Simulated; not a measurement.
# A relaxation, step by step

CH₈AlFSi, singlet, PBE0-D4/def2-TZVP. Settings:

```yaml
hamiltonian: {xc: pbe0, dispersion: d4}
relax: {f_tol: 0.005, max_steps: 200}
```

Start, a step off a saddle point along its unstable mode:

Al1  (-0.866, -0.100, 0.196)
Si2  (1.378, -0.153, 1.232)
C3  (-0.833, -0.372, -1.716)
F4  (-2.110, -0.483, 1.193)
H5  (-0.094, 1.485, 0.706)
H6  (-0.660, 1.827, 0.405)
H7  (2.443, 0.345, 0.318)
H8  (1.627, 0.473, 2.566)
H9  (1.486, -1.605, 1.374)
H10  (-0.569, -1.453, -1.859)
H11  (-1.765, -0.173, -2.232)
H12  (-0.038, 0.209, -2.184)
(Å)

| step | energy less the last (meV) | largest force component (eV/Å) |
| --- | --- | --- |
| 1 | 695.1 | 1.866 |
| 2 | 262.6 | 0.519 |
| 3 | 105.0 | 0.621 |
| 4 | 60.2 | 0.489 |
| 5 | 20.6 | 0.589 |
| 6 | 11.6 | 0.371 |
| 7 | 5.4 | 0.147 |
| 8 | 3.9 | 0.222 |
| 9 | 1.8 | 0.074 |
| 10 | 1.3 | 0.029 |
| 11 (rejected trial) | 4.0 | 0.376 |
| 12 | 0.9 | 0.013 |
| 13 (rejected trial) | 4.9 | 0.479 |
| 14 | 0.5 | 0.009 |
| 15 (rejected trial) | 0.5 | 0.133 |
| 16 | 0.3 | 0.010 |
| 17 | 0.3 | 0.053 |
| 18 | 0.2 | 0.044 |
| 19 | 0.1 | 0.003 |
| 20 | 0.1 | 0.017 |
| 21 | 0.0 | 0.040 |
| 22 | 0.0 | 0.015 |
| 23 | 0.0 | 0.002 |
| 24 | 0.0 | 0.004 |
| 25 | 0.0 | 0.002 |

Step 10, positions (Å) and forces (eV/Å):

```json
{"atom": "Al1", "x": "-0.622", "y": "-0.332", "z": "0.209", "Fx": "0.029", "Fy": "0.019", "Fz": "-0.012"}
{"atom": "Si2", "x": "1.546", "y": "-0.420", "z": "1.352", "Fx": "-0.001", "Fy": "-0.007", "Fz": "-0.003"}
{"atom": "C3", "x": "-0.873", "y": "-0.372", "z": "-1.719", "Fx": "-0.013", "Fy": "-0.003", "Fz": "-0.009"}
{"atom": "F4", "x": "-1.962", "y": "-0.437", "z": "1.181", "Fx": "-0.016", "Fy": "-0.007", "Fz": "0.011"}
{"atom": "H5", "x": "-0.492", "y": "2.035", "z": "0.559", "Fx": "-0.018", "Fy": "-0.004", "Fz": "-0.013"}
{"atom": "H6", "x": "-0.960", "y": "2.035", "z": "-0.032", "Fx": "0.016", "Fy": "0.000", "Fz": "0.014"}
{"atom": "H7", "x": "2.618", "y": "0.187", "z": "0.509", "Fx": "0.003", "Fy": "0.001", "Fz": "0.002"}
{"atom": "H8", "x": "1.538", "y": "0.308", "z": "2.653", "Fx": "-0.001", "Fy": "0.001", "Fz": "0.002"}
{"atom": "H9", "x": "1.957", "y": "-1.826", "z": "1.631", "Fx": "-0.001", "Fy": "0.000", "Fz": "0.002"}
{"atom": "H10", "x": "-0.757", "y": "-1.393", "z": "-2.097", "Fx": "-0.003", "Fy": "0.010", "Fz": "0.007"}
{"atom": "H11", "x": "-1.867", "y": "-0.026", "z": "-2.016", "Fx": "0.008", "Fy": "-0.005", "Fz": "0.002"}
{"atom": "H12", "x": "-0.126", "y": "0.241", "z": "-2.231", "Fx": "-0.001", "Fy": "-0.004", "Fz": "-0.004"}
```

Last step (25):

```xyz
12
angstrom
Al -0.5995 -0.3309 0.1997
Si 1.5639 -0.4209 1.3495
C -0.8724 -0.3550 -1.7259
F -1.9320 -0.4698 1.1801
H -0.6701 2.0199 0.6385
H -0.8738 2.0238 -0.0870
H 2.6581 0.1285 0.4966
H 1.5577 0.3587 2.6206
H 1.9392 -1.8235 1.6915
H -0.8022 -1.3821 -2.1003
H -1.8576 0.0249 -2.0086
H -0.1114 0.2263 -2.2547
```

The run took about 64 s on 4 CPU threads of an Arm Neoverse V1 (shared host).
